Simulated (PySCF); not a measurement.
The vertical singlet excitations below were computed for one of the candidates. Level of theory: TDDFT B3LYP/def2-SVPD, vertical, gas phase, core orbitals frozen in the response in PySCF 2.14.0, density-fitted response routines. Geometries: GFN2-xTB, one conformer each.

```
state  λ (nm)       f
   S1   241.8  0.0053
   S2   232.7  0.0019
   S3   208.0   0.073
   S4   199.2   0.011
   S5   192.9   0.392
   S6   186.5   0.024
   S7   182.7   0.024
   S8   180.5  0.0042
```

Question: Which structure fits? All have the formula C3H11NOSi2.
A. `O=C([SiH2]NC)[SiH2]C`
B. `C=C(C)[SiH2]N[SiH2]O`
C. `CO[SiH2]/C=C/[SiH2]N`
D. `[SiH3]O[Si@H](N)C1CC1`
E. `C=C(C)[Si@H](N)O[SiH3]`

Answer: C. Its S1 lies at 5.13 eV; the nearest of the others has S1 at 5.85 eV. S1 is HOMO→LUMO (86%), HOMO-1→LUMO (9%). Löwdin shares by element: HOMO nitrogen 57%, hydrogen 15% or more, silicon 14% or more; LUMO carbon 61% or more, silicon 18% (atoms not listed hold the other 21%). At the same level the other candidates give, for their lowest levels:
- `CN[SiH2]C(=O)[SiH2]C`: 558 nm (f 0.001); 297 nm (f 0.015); 259 nm (f 0.005); 242 nm (f 0.017); 219 nm (f 0.066); T1 1.62 eV; HOMO -5.72, LUMO -1.99 eV
- `C=C(C)[SiH2]N[SiH2]O`: 212 nm (f 0.006); 203 nm (f 0.005); 196 nm (f 0.009); 187 nm (f 0.002); 185 nm (f 0.006); T1 4.34 eV; HOMO -7.17, LUMO -0.48 eV
- `N[Si@@H](O[SiH3])C1CC1`: 198 nm (f 0.020); 188 nm (f 0.011); 177 nm (f 0.006); 174 nm (f 0.002); 170 nm (f 0.002); T1 6.01 eV; HOMO -7.17, LUMO -0.01 eV
- `C=C(C)[Si@H](N)O[SiH3]`: 210 nm (f 0.002); 193 nm (f 0.023); 189 nm (f 0.033); 187 nm (f 0.011); 184 nm (f 0.003); T1 4.36 eV; HOMO -7.22, LUMO -0.33 eV

The values belong to the conformer `[CH3:1][O:2][SiH2:3]/[CH:4]=[CH:5]/[SiH2:6][NH2:7]`: C1–O2–Si3–C4 -57°, O2–Si3–C4–C5 155°, C4–C5–Si6–N7 160°, H–N7–Si6–C5 -47°, H–N7–Si6–C5 175°.
Triplets come from the Tamm–Dancoff approximation.

Cost: 5 timed runs behind this (TDDFT B3LYP/def2-SVPD; inputs of 18 atoms) needed 53 to 99 s of wall time each (median 94 s), on one thread of Arm Neoverse N1 or Intel Xeon Platinum 8259CL. The hosts were shared, so the times are rough.
